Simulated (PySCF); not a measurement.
Ligand series L-Au-X. Gas-phase values, no solvent. One relaxed conformer stands for each flexible species; it need not be the lowest. Multiplicities are imposed; where one is given, others were not computed.

A: L = H2O, X = F
B: L = H2O, X = Cl ([Au(H2O)(Cl)])
C: L = H2O, X = CN ([Au(H2O)(CN)])
D: L = H2O, X = OH ([Au(H2O)(OH)])
E: L = H2O, X = CH3
F: L = CNH, X = CH3 ([Au(CNH)(CH3)])

Question: Rank these by HOMO–LUMO gap (lowest first), as TPSSh-D3(BJ)/def2-TZVP // PBE-D3(BJ)/def2-SVP (PySCF 2.14.0) gives it.

Answer: D (4.06 eV), B (4.28 eV), F (4.68 eV), A (4.72 eV), E (4.81 eV), C (5.23 eV)
